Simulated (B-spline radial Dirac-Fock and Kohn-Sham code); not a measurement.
# Diagram lines of Bk⁹⁺

System: the Bk⁹⁺ ion, [Xe] 4f14 5d10 5f6 6s2 6p2.

Input of the calculation (task.json; shells as n, l, electrons):

```json
{"items": [{
  "Z": 97,
  "q": 9,
  "cfg": [[1, 0, 2], [2, 0, 2], [2, 1, 6], [3, 0, 2], [3, 1, 6], [3, 2, 10], [4, 0, 2], [4, 1, 6], [4, 2, 10], [4, 3, 14], [5, 0, 2], [5, 1, 6], [5, 2, 10], [5, 3, 6], [6, 0, 2], [6, 1, 2]],
  "A": 247,
  "rrms": 5.8153,
  "do": ["binding"]
}]}
```

Run with: `python xray_run.py task.json out`

These are calculated numbers from an atomic code on a B-spline grid; the model is relaxed Dirac-Fock hole states (ΔSCF) with Breit and QED corrections and a finite nucleus. A line energy is the difference of two single-hole energies; the list is a selection of electric-dipole transitions between resolved j subshells. Correlation and solid-state effects are left out.

```
 line  energy (eV)  wavelength (Å)
 K-O3     131305.0        0.094425
 K-O2     131226.6        0.094481
 K-N3     130297.0        0.095155
 K-N2     129983.0        0.095385
 K-M3     126565.3        0.097961
 K-M2     125402.8        0.098869
 K-L3     112115.6         0.11059
 K-L2     107179.6         0.11568
L1-O3      25021.4         0.49551
L1-O2      24943.0         0.49707
L2-P1      24336.5         0.50946
L2-O4      24242.5         0.51143
```
